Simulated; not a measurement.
Ideal-gas functions of CH5ClSiTe (`[SiH3][Te]CCl`) at 298.15 K and 1 bar, from a frequency run at PBE0-D4/def2-TZVP.

Molar mass 208.19 g/mol, point group Cs (symmetry number 1), electronic degeneracy 1, moments of inertia 102.911, 472.774, 566.576 u Å². Harmonic wavenumbers (cm⁻¹, unscaled): 26, 73, 83, 184, 339, 523, 548, 570, 761, 770, 877, 919, 952, 1120, 1189, 1441, 2217, 2226, 2245, 3118, 3197.

Use S(trans) = R[1.5 ln M + 2.5 ln T − 1.1517]; rotational temperatures θ = 24.2544 K / I; S(rot) = R[ln(√π/σ · √(T³/θAθBθC)) + 1.5]; for each mode x = 1.438777 ν̃/T, S = R[x/(eˣ − 1) − ln(1 − e⁻ˣ)] and H = RT x/(eˣ − 1); 1 cm⁻¹ = 0.0119627 kJ/mol; R = 8.31446 J/(mol·K).

Q: By hand: the entropy, in J/(mol·K).

A: Translation 175.4. Rotation: θ = 0.2357, 0.0513, 0.0428 K, giving 119.7. Vibration, mode by mode: 25.58, 17.03, 15.98, 9.57, 5.09, 2.52, 2.29, 2.11, 1.01, 0.98, 0.64, 0.54, 0.47, 0.24, 0.18, 0.06, 0.00, 0.00, 0.00, 0.00, 0.00, in all 84.3. Electronic 0.0. Sum 379.4 J/(mol·K).

Q: By hand: H − E and G − E in kJ/mol, counted from the electronic energy.

A: Zero-point energy ½ × 23378 × 0.0119627 = 139.8; thermal vibration 11.4; translation, rotation and pV give 4 RT = 9.9. H − E = 161.1 kJ/mol, and G − E = 161.1 − 298.15 × 379.4/1000 = 48.0 kJ/mol.

Vibration gives 22 % of the entropy, 58.6 J/(mol·K) of it from the modes under 150 cm⁻¹: soft modes count most, and the harmonic formula is weakest for them. The sum counts one conformer and one mirror image; others add a mixing term.

Wall-clock times of runs on this molecule (9 atoms): PBE0-D4/def2-TZVP relaxation, 30 s; PBE0-D4/def2-TZVP vibrational analysis, 2.4 min. They ran on 4 threads of Arm Neoverse V1. The hosts were shared with other jobs. The program was a development build.
